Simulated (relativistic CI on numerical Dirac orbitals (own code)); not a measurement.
Hyperfine structure of Ac XXXIX, mass number 227

Method of calculation: Dirac-Coulomb-Breit CI, orbitals from a KLI potential per configuration, QED by a radiative potential, unscaled Slater integrals (own radial code, finite nucleus).

Configuration list (outside the closed core [Ar] 3d10 4p6 4d10): 4s2.4f5, 4s2.4f4.5s, 4s2.4f4.5p, 4s2.4f3.5s2, 4s2.4f3.5s.5p, 4s.4f6, 4s2.4f3.5p2, 4s2.4f4.6s. Levels of other configurations are missing.

Nuclear spin I = 3/2, μ = 1.1 μN, Q = 1.74 b (tables of Stone and Pyykkö). The electronic factors are computed for point nuclear moments, without core polarisation or the Bohr-Weisskopf and QED corrections.

```tsv
Level	E (cm⁻¹)	A (MHz)	B (MHz)
4s2.4f5 6H°_7/2	58556.4	5585	-13500
4s2.4f5 6F°_1/2	87036.5	16560	
4s2.4f5 6H°_9/2	91804.3	5212	-10400
```

Levels with J = 0, under 50 % of one LS term, or S terms without an open s electron are left out. Small factors come from cancelling terms and can be off by tens of per cent or more.

At this charge energies of transitions that change n are usually good to better than 1 %, and those within a shell (Δn = 0) to a few per cent. Terms inside the open d or f shell come out 10 to 20 % too wide with unscaled integrals.

(1) Give the hyperfine levels of 4s2.4f5 6H°_7/2 relative to its centre of gravity.

Answers

(1) With K = F(F + 1) − I(I + 1) − J(J + 1), E = AK/2 + B[¾K(K + 1) − I(I + 1)J(J + 1)]/[2I(2I − 1)J(2J − 1)]: F = 2: -44920, F = 3: -18530, F = 4: 7660, F = 5: 25950 MHz.

LS names give the leading component of a level, which can be under half, so a name can repeat, a term be missing and a line seem to break the LS rules.

Time and hardware: the run behind this needed 1.8 s (wall time) on one thread (processor not recorded).
